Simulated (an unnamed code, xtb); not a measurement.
One start relaxed at several levels (xtb for GFN2-xTB, else the unnamed code in def2-TZVP; the unnamed code runs restricted): C3H5BN (charge +1), drawn as [H]/B=C\C=N\[CH2+].

```xyz
10

C      0.4973     0.7884    -1.2815
C     -0.0311    -0.2899    -0.4674
N      0.3567    -0.3791     0.7434
C     -0.1166    -1.4078     1.6018
B      0.0444     2.2016    -1.0736
H      1.2220     0.6854    -2.0665
H     -0.7395    -0.9983    -0.8893
H     -1.1136    -1.8451     1.5029
H      0.5517    -1.7554     2.3747
H     -0.6713     3.0003    -0.4446
```
Charge +1, spin multiplicity 1.

Bonds are judged by distance (1.2 times the sum of covalent radii, 1.32 for bridging hydrogen, 1.5 where pieces are held stiffly; atoms across a flat four-ring of two O, N, S or halogen bridges, and doubly bridged s-block atoms, are not joined).

```csv
level,first stationary point,lowering from it (kcal/mol),final structure,point group,B–C bonds (Å),C–C bonds (Å),C–N bonds (Å),lowest mode (cm⁻¹),"rough cost (core-s, shared machine)"
GFN2-xTB,minimum,0.0,same bonds,Cs,1.404,1.412,1.233 to 1.262,136,-
PBE0-D3(BJ),minimum,0.0,same bonds,Cs,1.402,1.410,1.239 to 1.270,83,600
```

GFN2-xTB: Another start of this set ends 26.4 kcal/mol lower at this level (B1C=CC=[NH+]1; Cs).
PBE0-D3(BJ): Another start of this set ends 50.5 kcal/mol lower at this level (B1C=CC=[NH+]1; Cs).
